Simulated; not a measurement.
Reaction (substitution at a C–Zn bond): `[SiH3][CH2][ZnH]` + `O[SiH3]` → `[SiH3]CO[SiH3]` + `[ZnH2]`

Computed with an electronic-structure code on PBE0-D4/def2-TZVP structures; ΔE is electronic, products minus reactants. CCSD(T)/CBS is the MP2 limit (def2-TZVPP, def2-QZVPP) plus CCSD(T) − MP2 in def2-TZVPP, frozen cores. DFT in def2-TZVPP. Scalar relativity is left out up to krypton. Each species was taken in one conformer, which may not be the lowest.

CCSD(T)/CBS gives +27.7 kcal/mol.

**Question.** Another level gave +23.9 kcal/mol. Which?
A. PBE-D4/def2-TZVPP
B. MP2/def2-TZVPP
C. r2SCANh/def2-TZVPP
D. BLYP/def2-TZVPP

**Answer.** D. BLYP 23.9, PBE-D4 25.3, MP2/def2-TZVPP 29.5, r2SCANh 26.7 kcal/mol.

Largest T1 diagnostic among the species: 0.016.

At CCSD(T), def2-SVP lies −4.2 kcal/mol from the extrapolated value and def2-TZVPP −1.2 kcal/mol. In def2-TZVPP, CCSD(T) changes the Hartree–Fock value by +4.6 kcal/mol (the triples alone add +0.4 kcal/mol) and MP2 changes it by +7.5 kcal/mol.

CCSD(T)/CBS has its own doubt, a few kJ/mol, so smaller differences from it don't rank the levels.

Wall-clock times of runs on species here (3 to 12 atoms): PBE-D4/def2-TZVPP single point (4 runs), 0.85 to 2.1 s each; CCSD(T)/def2-TZVPP single point (2 runs), 5.5 s to 1.7 min each. They ran on 2 to 4 threads of Arm Neoverse V2 or Intel Xeon Platinum 8488C (where recorded). Some hosts were shared, so the times are rough. The program was a development build.
